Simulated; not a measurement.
The numbers below are computed, except where a source is named.
The nuclear charge of the curium ion Cm+ is varied continuously with 95 electrons held in [Rn] 5f7 7s2. Code: a radial shooting solver on a logarithmic mesh with Libxc functionals. Model: Dirac Kohn-Sham, PBE, spin-unpolarised, spherical densities, point nucleus; open shells fill j = l - 1/2 first. By the Hellmann-Feynman theorem dE/dZ = E(electron-nucleus)/Z, the electronic potential at the nucleus.

Z     E (hartree)  E(electron-nucleus)/Z (hartree)   HOMO  e(HOMO) (eV)  <r> HOMO (bohr)
95.6  -31026.2543                         -846.928  7s1/2        -7.644            3.688
95.8  -31195.9686                         -850.216  7s1/2        -9.036            3.581
96    -31366.3414                         -853.514  7s1/2       -10.488            3.484
96.2  -31537.3750                         -856.823  7s1/2       -11.996            3.395
96.4  -31709.0715                         -860.143  7s1/2       -13.558            3.313
96.6  -31881.4331                         -863.475  7s1/2       -15.172            3.237
96.8  -32054.4622                         -866.818  7s1/2       -16.835            3.166
97    -32228.1612                         -870.174  7s1/2       -18.546            3.101

The central difference of E at Z = 96 is -853.516 hartree, to compare with the third column; the second derivative is -16.5 hartree.

Time and hardware: 8 timed runs behind this needed 0.2 to 0.23 s of wall time each (median 0.22 s), on one thread (processor not recorded).
